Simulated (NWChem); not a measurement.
```json
[
 {"": "A", "SMILES": "OC1CCCC1", "formula": "C5H10O", "geometry optimised at": "PBE0/def2-SVP"},
 {"": "B", "SMILES": "CO[Si](F)(F)Cl", "formula": "CH3ClF2OSi", "geometry optimised at": "B3LYP/6-31G* (spherical d)"},
 {"": "C", "SMILES": "[SH][Ba][SH]", "formula": "BaH2S2", "geometry optimised at": "PBE-D3(BJ)/def2-SVP"},
 {"": "D", "SMILES": "[O+]#[C-]->[Au][I]", "formula": "CAuIO", "geometry optimised at": "PBE0/def2-SVP"}
]
```

Task: Rank by dipole moment, lowest first, as NWChem gives it at B3LYP/def2-SVP; def2 core potentials past Kr. Flexible species stand in one conformer each, which need not be the lowest.

Result: A (1.65 D), B (2.52 D), D (3.65 D), C (9.34 D)
